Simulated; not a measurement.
Consider the hydrogenolysis of a C–C bond: `C[CH2][Al]([SiH3])[Cl]` + H₂ → `[CH3][Al]([SiH3])[Cl]` + CH₄.

Computed with an electronic-structure code on PBE0-D4/def2-TZVP structures; ΔE is electronic, products minus reactants. CCSD(T)/CBS is the MP2 limit (def2-TZVPP, def2-QZVPP) plus CCSD(T) − MP2 in def2-TZVPP, frozen cores. This one scheme is used for every species. DFT in def2-TZVPP. B3LYP here is the variant with VWN-RPA as its local correlation; programs differ in this. Each species was taken in one conformer, which may not be the lowest.

CCSD(T)/CBS gives -0.87 eV.

Problem. Another level gave -0.90 eV. Which?
A. PBE-D4/def2-TZVPP
B. r2SCAN-D4/def2-TZVPP
C. B3LYP/def2-TZVPP
D. HF/def2-TZVPP

Solution. B. r2SCAN-D4 -0.90, B3LYP -0.99, PBE-D4 -0.85, HF/def2-TZVPP -1.07 eV.

Largest T1 diagnostic among the species: 0.011.

The D4 term adds +0.09 eV with B3LYP and +0.05 eV with PBE0; it sums over pairs of atoms, weighted by their polarisabilities, and B3LYP, whose exchange is more repulsive, gets the larger term. In def2-TZVPP, CCSD(T) changes the Hartree–Fock value by +0.19 eV (the triples alone add +0.04 eV) and MP2 changes it by +0.22 eV.

CCSD(T)/CBS has its own doubt, a few kJ/mol and more with outer-core shells, so smaller differences from it don't rank the levels.

Wall-clock times of runs on species here (2 to 13 atoms): PBE-D4/def2-TZVPP single point (4 runs), 0.1 to 2.8 s each; CCSD(T)/def2-TZVPP single point (4 runs), 0.1 s to 3.4 min each. They ran on 2 to 4 threads of Arm Neoverse V2 (where recorded). Some hosts were shared with other jobs. The program was a development build.
